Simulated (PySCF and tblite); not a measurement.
Results of a calculation; reference values are marked as such.
System: C8H9N, numbered as in [CH:1]1=[CH:2][C@H:3]2[C@H:4]3[CH:5]=[CH:6][C@@H:7]1[NH:8][C@@H:9]23.

Level: PBE0/pcSseg-1 + D3(BJ) on PBE0-D3(BJ)/def2-SVP stationary points, with GFN2-xTB thermal terms. Rates follow Eyring's equation with the number of equivalent paths and no tunnelling. Programs: tblite and PySCF.

Problem. Estimate the barrier and the room-temperature rate of the Cope rearrangement (breaking C3–C4, making C1–C6).

Solution. The electronic barrier is 9.5 kcal/mol and ΔG‡(298 K) 8.6 kcal/mol, over a Cs saddle with an imaginary mode of 482i cm⁻¹ (GFN2-xTB). With 1 equivalent path, k is 3.3×10⁶ s⁻¹, a mean lifetime of the start of 300 ns against this motion.

The run behind this (18 atoms in its input) needed 4.4 min of wall time on one thread of Arm Neoverse V1, with a peak memory of 1 GiB. The host was shared, so the time is rough.
